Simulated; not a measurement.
Consider the formal exchange of groups at a C–C bond: `FC[CH](Cl)[GeH3]` + `CC[SiH3]` → `FCCC[SiH3]` + `Cl[CH2][GeH3]`.

Calculated with an electronic-structure code (gas phase, PBE0-D4/def2-TZVP geometries, no zero-point term in ΔE). CCSD(T)/CBS is the MP2 limit (def2-TZVPP, def2-QZVPP) plus CCSD(T) − MP2 in def2-TZVPP, frozen cores. Functionals use def2-TZVPP. B3LYP here is the variant with VWN-RPA as its local correlation; programs differ in this. For Ge outer-core shells are correlated without core-valence functions, which leaves a few kJ/mol of doubt a bond. Scalar relativity is left out up to krypton. Each species was taken in one conformer, which may not be the lowest.

`FC[CH](Cl)[GeH3]`:

Cartesian coordinates in Å:
```
F 1.970 -1.532 -0.746
C 1.158 -0.418 -0.684
C 0.008 -0.634 0.255
Cl -1.086 -1.911 -0.353
Ge -1.056 1.011 0.532
H 0.806 -0.201 -1.697
H 1.770 0.417 -0.324
H 0.383 -0.985 1.218
H -0.147 2.107 1.117
H -1.615 1.462 -0.824
H -2.190 0.683 1.506
```

`CC[SiH3]`:

Cartesian coordinates in Å:
```
C -0.292 0.388 -1.335
C 0.255 -0.594 -0.303
Si 0.108 0.024 1.463
H -0.192 -0.001 -2.352
H 0.237 1.344 -1.296
H -1.351 0.596 -1.166
H 1.310 -0.811 -0.501
H -0.269 -1.554 -0.372
H -1.319 0.278 1.807
H 0.856 1.301 1.629
H 0.655 -0.971 2.425
```

`FCCC[SiH3]`:

Cartesian coordinates in Å:
```
F -1.930 0.327 -1.800
C -1.044 -0.724 -1.622
C 0.121 -0.288 -0.769
C -0.289 0.145 0.634
Si 1.146 0.743 1.685
H -0.713 -1.045 -2.615
H -1.598 -1.542 -1.149
H 0.642 0.527 -1.284
H 0.827 -1.125 -0.723
H -1.030 0.948 0.571
H -0.779 -0.684 1.158
H 1.810 1.908 1.039
H 2.159 -0.339 1.839
H 0.678 1.149 3.037
```

`Cl[CH2][GeH3]`:

Cartesian coordinates in Å:
```
Cl -1.424 0.161 -1.756
C -0.051 0.666 -0.740
Ge 0.176 -0.565 0.777
H 0.838 0.679 -1.370
H -0.251 1.679 -0.395
H -1.102 -0.552 1.624
H 0.443 -1.976 0.238
H 1.372 -0.092 1.623
```

```json
{"level": "B3LYP", "ΔE (kJ/mol)": "-4.5"}
{"level": "HF/CBS(def2)", "ΔE (kJ/mol)": "-9.7"}
```

Question: What does CCSD(T)/CBS give? (Estimate.)

Answer: The calculation gave: -1.1 kJ/mol. The listed levels differ from it by -3.4, -8.6 kJ/mol.

Largest T1 diagnostic among the species: 0.011.

In def2-TZVPP, CCSD(T) changes the Hartree–Fock value by +7.8 kJ/mol (the triples alone add +1.6 kJ/mol) and MP2 changes it by +9.8 kJ/mol. The D4 term adds +3.3 kJ/mol with B3LYP and +1.6 kJ/mol with PBE0; it sums over pairs of atoms, weighted by their polarisabilities, and B3LYP, whose exchange is more repulsive, gets the larger term.

CCSD(T)/CBS has its own doubt, a few kJ/mol and more with outer-core shells, so smaller differences from it don't rank the levels.

Wall-clock times of runs on species here (8 to 14 atoms): PBE0-D4/def2-TZVPP single point (4 runs), 2.4 to 6.5 s each on 2 to 4 threads; PBE0-D4/def2-TZVP relaxation (4 runs), 15 to 27 s each on 2 to 4 threads, plus one NVIDIA H100 GPU for one of the runs; MP2/def2-QZVPP single point (4 runs), 6 to 33 s each on 2 to 4 threads, plus one NVIDIA H100 GPU for one of the runs; CCSD(T)/def2-TZVPP single point (4 runs), 4.3 s to 5 min each on 2 to 4 threads, plus one NVIDIA H100 GPU for one of the runs; PBE0-D4/def2-TZVP vibrational analysis (2 runs), 99 s to 1.7 min each on 2 threads. They ran on various AMD EPYC and Arm Neoverse processors (where recorded). Some hosts and some GPUs were shared, so the times are rough. The program was a development build.
